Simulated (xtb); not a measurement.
AgCl (SMILES [Cl][Ag]), singlet, from a rough starting geometry (GFN-xTB shapes and energies of metal compounds can be far from the true ones).

Input for xtb:
```
$ xtb mol.xyz --gfn 2 --opt vtight --json

# file mol.xyz
2

Ag    -0.68988725    -0.60093423    -0.67097676
Cl     0.70025616     0.55257737     0.68991348
```

Problem. What is the computed dipole moment (GFN2-xTB (xtb))?

Solution. 5.42 D

Problem. What total energy at the end of the optimisation does GFN2-xTB give?

Solution. -8.4684 Eh

Problem. What HOMO-LUMO gap does GFN2-xTB give?

Solution. 4.12 eV
